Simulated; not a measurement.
Th+, 89 electrons, occupied as [Rn] 6d1 7s2 (the NIST ground configuration).

Calculated with a radial shooting solver on a logarithmic mesh with Libxc functionals: scalar-relativistic Kohn-Sham, SCAN, spin-unpolarised, spherical densities, finite nucleus; meta-GGA in the generalised Kohn-Sham scheme; Fermi nuclear charge, rms radius 5.7848 fm.

Energy parts (hartree):
part                       energy
total                 -26437.2567
kinetic                30784.3935
electron-nucleus      -66615.5765
Hartree                 9848.5888
exchange-correlation    -454.6624

Orbitals (lengths in bohr, moments of r in powers of bohr):
| orbital | occ. | eigenvalue (hartree) | <1/r> |
|---|---|---|---|
| 1s | 2 | -4043.870 | 117.9 |
| 2s | 2 | -751.4361 | 27.81 |
| 2p | 6 | -629.1169 | 23.49 |
| 3s | 2 | -189.1272 | 10.27 |
| 3p | 6 | -154.8175 | 9.050 |
| 3d | 10 | -123.8721 | 8.409 |
| 4s | 2 | -48.05849 | 4.468 |
| 4p | 6 | -36.79437 | 3.957 |
| 4d | 10 | -25.03498 | 3.572 |
| 4f | 14 | -12.49235 | 3.220 |
| 5s | 2 | -10.82312 | 1.986 |
| 5p | 6 | -7.39975 | 1.722 |
| 5d | 10 | -3.66757 | 1.421 |
| 6s | 2 | -1.98271 | 0.8546 |
| 6p | 6 | -1.14185 | 0.6901 |
| 7s | 2 | -0.37694 | 0.3440 |
| 6d | 1 | -0.34920 | 0.4481 |

The highest occupied level is 6d at -9.502 eV. The electron density at the nucleus is 5.726e+06 e/bohr^3 (large components only). Summed over all electrons, <r^2> = 89.01 bohr^2, which gives a Langevin (diamagnetic) susceptibility term of -70.5 x 10^-6 cm^3/mol.

Cost: the calculation behind this needed 0.26 s of wall time on one thread (processor not recorded).
